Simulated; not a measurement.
CH8AlB2N (`BC[N](B)[AlH2]`). Charge 0, multiplicity 1.

```xyz
13

B    -0.571    1.650   -0.938
C     0.559    0.625   -0.665
N     0.298   -0.431    0.310
B     1.187   -0.700    1.355
Al   -1.222   -1.412    0.198
H    -0.400    2.501   -1.761
H    -1.606    1.621   -0.331
H     1.447    1.205   -0.361
H     0.865    0.202   -1.636
H     2.207   -0.072    1.464
H     0.910   -1.564    2.141
H    -1.618   -2.399    1.362
H    -2.058   -1.225   -1.137
```

Problem. List the harmonic frequencies (cm⁻¹, unscaled) at PBE0-D4/def2-TZVP. (Best estimate.)

Solution. The program gave: 73, 117, 150, 222, 266, 302, 392, 502, 534, 555, 613, 634, 776, 793, 941, 991, 1005, 1043, 1122, 1214, 1223, 1237, 1314, 1399, 1407, 1923, 1967, 2538, 2567, 2615, 2656, 2979, 3002.

Problem. Is this a minimum?

Solution. Yes, all 33 modes are real.

Problem. Give the ideal-gas thermochemistry at 298.15 K and 1 bar (rigid rotor, harmonic oscillator; point group C1, symmetry number 1).

Solution. Zero-point energy 233.7 kJ/mol; H(298) − E = 257.2 kJ/mol; entropy 356.6 J/(mol·K), of which translation 163.9, rotation 111.1, vibration 81.6; G(298) − E = 150.9 kJ/mol. Modes under 100 cm⁻¹ are hindered rotations or soft bends, so the harmonic entropy is rough.

Problem. Rotational constants (cm⁻¹)?

Solution. 0.1717, 0.1121, 0.07296.

Wall-clock times of runs on this molecule (13 atoms): PBE0-D4/def2-TZVP relaxation, 44 s; PBE0-D4/def2-TZVP vibrational analysis, 3 min. They ran on 4 threads of Arm Neoverse V2 (where recorded). Some hosts were shared with other jobs. The program was a development build.
